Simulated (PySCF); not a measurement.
**Two-component Hartree-Fock for Pu⁹²⁺ (plutonium, charge +92)**

Start: 1s2. Calculated with PySCF 2.14 in an even-tempered Gaussian basis (14 s from 390 bohr⁻², ratio 2.4; 12 p from 510 bohr⁻², ratio 2.4; 3 d from 1600 bohr⁻², ratio 2.6; 3 f from 2400 bohr⁻², ratio 2.6): generalised Hartree-Fock with the X2C-1e Hamiltonian and a Gaussian nucleus; one run each with spin-orbit coupling (SO) switched off, then screened by Boettger's factors.

```csv
spinor shell,electrons,"ε, spin-free (eV)","ε, screened SO (eV)",weight of nominal j (screened SO),"rms radius, screened SO (bohr)"
1s1/2,2,-136747.2,-136747.2,1.000,0.0147
```

| quantity | spin-free | screened SO |
| --- | --- | --- |
| E (hartree) | -10130.96204 | -10130.96204 |
| M_J | 0 | 0 |
| ⟨J²⟩ | 0.000 | 0.000 |
| ⟨L²⟩ | 0.000 | 0.000 |
| ⟨S²⟩ | 0.000 | 0.000 |

Breit and QED terms are absent; they matter most for the inner s and p1/2 levels.

Densities and radii are taken from the X2C orbitals without a picture-change correction, which distorts them close to the nucleus.

Without spin-orbit coupling the j labels of p, d and f shells carry no meaning; the spin-free column gives the mean over the occupied spinors of each nl shell.
